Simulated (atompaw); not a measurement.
# Pseudopotential generation for palladium (Pd): PAW (atompaw), PBEsol, scalar-relativistic.

atompaw 4.2.0.5 input, output lines left out:

```
Pd 46
GGA-PBESOL scalarrelativistic loggrid 1500 logderivrange -4 5 226
5 5 4 0 0 0
5 0 0
5 1 0
4 2 8
0 0 0
c
c
c
c
v
c
c
c
v
c
v
2
2.90 2.90 2.00 2.90
y
-0.6
n
y
3.74
n
y
-1.1
n
bloechl besselshape
bessel
```

All-electron outer shells of the reference configuration (PBEsol, scalar-relativistic, ld1.x):

```json
{"shell": "4p", "level (eV)": "-76.03", "outermost node (bohr)": "0.46", "outermost maximum (bohr)": "0.91"}
{"shell": "4d", "level (eV)": "-27.32", "outermost node (bohr)": "0.45", "outermost maximum (bohr)": "1.07"}
{"shell": "5s", "level (eV)": "-20.16", "outermost node (bohr)": "1.13", "outermost maximum (bohr)": "2.27"}
{"shell": "5p", "level (eV)": "-13.92", "outermost node (bohr)": "1.26", "outermost maximum (bohr)": "2.74"}
```

(1) Estimate the cutoffs (Ry, on a coarse ladder) from which the occupation-weighted sum of valence levels, in a spherical-Bessel basis at the reference potential, stays within 10 and 1 mRy of its value at 400 Ry.

(2) What does a ghost test show?

(3) Is the overlap operator S = 1 + Σ q|β⟩⟨β| positive definite (Bessel basis up to 400 Ry)?

## Answers

(1) 25 Ry and 30 Ry.

(2) Ghost state, extra bound levels that the all-electron valence spectrum of the same l lacks: s at -18.7 eV. A true bound ghost makes a file unfit for plane-wave use.

(3) Barely: its lowest eigenvalue is 0.012 (s channel).

The atompaw run behind this needed 1.9 s (wall time) on one thread (processor not recorded).
